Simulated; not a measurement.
## Ligand exchange: Cd(CH3)Cl + C4H10O → Cd(CH3)(OH) + C4H9Cl

Gas-phase species: Cd(CH3)Cl, singlet; C4H10O (tert-butanol) `CC(C)(C)O`, singlet; Cd(CH3)(OH), singlet; C4H9Cl (2-chloro-2-methylpropane) `CC(C)(C)Cl`, singlet. The partners trade Cl for OH: Cd–Cl and C–OH bonds give way to Cd–OH and C–Cl.

Shapes, held fixed at every level: PBE0-D4/def2-TZVP. Flexible molecules stand in one conformer, not always the lowest. Programs: an electronic-structure code. Electronic energies: no zero-point or thermal term.

```json
{"level": "BHLYP-D4/def2-TZVPP", "kind": "global hybrid", "ΔE (kJ/mol)": "+113.3", "less CCSD(T)/def2-TZVPP": "+16.5"}
{"level": "wB97M-V/def2-TZVPP", "kind": "range-separated hybrid", "ΔE (kJ/mol)": "+103.4", "less CCSD(T)/def2-TZVPP": "+6.6"}
{"level": "wB97X-V/def2-TZVPP", "kind": "range-separated hybrid", "ΔE (kJ/mol)": "+103.6", "less CCSD(T)/def2-TZVPP": "+6.8"}
{"level": "MP2/def2-SVP", "kind": "perturbation theory", "ΔE (kJ/mol)": "+109.3", "less CCSD(T)/def2-TZVPP": "+12.5"}
{"level": "CCSD(T)/def2-SVP", "kind": "coupled cluster or CI", "ΔE (kJ/mol)": "+115.0", "less CCSD(T)/def2-TZVPP": "+18.2"}
{"level": "CCSD/def2-TZVPP", "kind": "coupled cluster or CI", "ΔE (kJ/mol)": "+103.1", "less CCSD(T)/def2-TZVPP": "+6.3"}
{"level": "CCSD(T)/def2-TZVPP", "kind": "coupled cluster or CI", "ΔE (kJ/mol)": "+96.8", "less CCSD(T)/def2-TZVPP": "0.0"}
```

The highest level, CCSD(T)/def2-TZVPP, gives ΔE = +96.8 kJ/mol; the levels span +96.8 to +115.0. The column of differences is taken from that level and isn't an error. No measured value is set beside it here. For atoms past krypton def2 sets carry core potentials with scalar relativity. Outer-core shells of Cd are correlated, in sets that cover them unevenly. CCSD(T)/def2-TZVPP lies outside the range of the other correlated levels here, so it shouldn't be taken on trust.

Timing: 22 timed runs behind this (inputs of 6 to 15 atoms) took 0.95 s to 17 min of wall time each (median 5.8 s), on 2 to 4 threads of various Arm Neoverse and Intel Xeon processors (where recorded). Among them: BHLYP-D4/def2-TZVPP single point (4 runs), 0.95 to 5.5 s each; wB97X-V/def2-TZVPP single point (4 runs), 2.7 to 13 s each; wB97M-V/def2-TZVPP single point (4 runs), 3.4 to 19 s each; CCSD(T)/def2-TZVPP single point (4 runs), 25 s to 17 min each. Each time covers all that its run computed. Some hosts were shared, and the program was a development build.
